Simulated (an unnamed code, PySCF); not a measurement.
Breaking the C2–H3 bond in CH5GeN (SMILES [CH3][Ge][NH2]) (multiplicity 1 held, fragments rigid). Energies count from the point at 1.091 Å.
Geometry at that point (charge 0, multiplicity 1):
```xyz
8

Ge    -0.21704    -0.01007     0.44525
C      0.73026     1.39571    -0.65096
H      0.39073     2.39683    -0.38075
H      0.59421     1.25013    -1.72469
H      1.80124     1.34067    -0.42975
N     -0.03644    -1.35483    -0.78605
H      0.40265    -1.26538    -1.69148
H     -0.37012    -2.29050    -0.61313
```

R- and RO- levels are restricted; in cc, def2 and unpolarised 6-31G sets they are followed outwards from rest. Unrestricted levels (U-) break spin symmetry where that is lower. Levels need not reach the same state.

Cores are frozen in the correlated methods. Filled d and f shells under p-block atoms count as core. Rows in LANL2DZ carry no dispersion term and start afresh at each structure. LANL2DZ brings its own core potentials from Na on.

Codes used: the unnamed code with Gaussian orbitals; PySCF for LANL2DZ rows. Values without a source in brackets are computed.

Problem. One of these levels gives 128.32 kcal/mol for the energy at R = 3.492 Å. Which one is it?
(A) U-B3LYP/LANL2DZ
(B) R-SCS-MP2/cc-pVTZ
(C) R-CCSD/cc-pVTZ
(D) U-HF/LANL2DZ

Solution. C, R-CCSD/cc-pVTZ. The others give 90.44 (U-HF/LANL2DZ), 115.68 (U-B3LYP/LANL2DZ), 146.60 (R-SCS-MP2/cc-pVTZ). This far out, CCSD on a closed-shell reference ends too high, so its 128.32 kcal/mol reflects a failure of the method and is not the true energy of breaking the bond.

Doubts at one or more of the structures used: a spin-contaminated determinant (U-HF/LANL2DZ, U-B3LYP/LANL2DZ); a restricted determinant that unrestricted orbitals would lower (R-SCS-MP2/cc-pVTZ, R-CCSD/cc-pVTZ); other coupled-cluster roots lie near (R-CCSD/cc-pVTZ); T1 above 0.05 (R-CCSD/cc-pVTZ).
